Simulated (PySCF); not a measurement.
## `C1(C#N)=NN(C=C)C=C1`, C$_{6}$H$_{5}$N$_{3}$

Geometry (Å), atoms numbered from 1 in this order:
```xyz
14

C    -2.2860    1.0913   -0.7908
C    -1.8211    0.0152   -0.1764
N    -0.4679   -0.1982    0.0611
C     0.0796   -1.2746    0.6844
C     1.4348   -1.0836    0.7071
C     1.6205    0.1631    0.0596
C     2.8474    0.8090   -0.1729
N     3.8694    1.3000   -0.3417
N     0.4556    0.6723   -0.3183
H    -1.6147    1.8568   -1.1369
H    -3.3379    1.2256   -0.9588
H    -2.4532   -0.7813    0.1895
H    -0.5219   -2.0787    1.0579
H     2.1947   -1.7173    1.1142
```

Method used: GIAO wB97X-D/pcSseg-1 magnetisability, rotational g tensor and spin-rotation constants, non-relativistic, gas phase in PySCF 2.14.0. Geometry: GFN2-xTB.

Question: Give the nuclear spin-rotation constants along the inertial axes (H = +C I·J) beside the isotropic shieldings.

Answer: Rotational constants 4.2384, 1.1007, 0.8738 GHz. A star marks the isotopologue with that one atom substituted, in its own axes.
```csv
atom,isotope,Caa (kHz),Cbb (kHz),Ccc (kHz),mean (kHz),σ (ppm)
N3,14N,0.765,0.166,0.066,0.333,15.1
N8,14N,0.304,0.210,0.207,0.241,-52.4
N9,14N,1.256,0.215,0.046,0.506,-86.8
H10,1H,-0.066,0.014,-0.093,-0.048,25.1
H11,1H,0.338,-0.105,-0.104,0.043,26.4
H12,1H,0.019,-0.006,-0.099,-0.029,24.8
H13,1H,-0.137,0.040,-0.102,-0.066,24.5
H14,1H,-0.051,0.016,-0.102,-0.046,25.0
C1,13C*,1.875,0.326,0.099,0.767,73.3
C2,13C*,2.073,0.322,0.160,0.852,49.6
C4,13C*,1.448,0.488,0.151,0.696,50.4
C5,13C*,1.534,0.435,0.121,0.697,64.7
C6,13C*,1.889,0.370,0.148,0.803,53.0
C7,13C*,0.243,0.413,0.392,0.350,67.6
```
For the geometry as given, no vibrational averaging.

The PySCF run behind this (14 atoms in its input) took 56 s on one thread of Arm Neoverse N1, with a peak memory of 0.81 GiB. The host was shared with other jobs, which can slow a run.
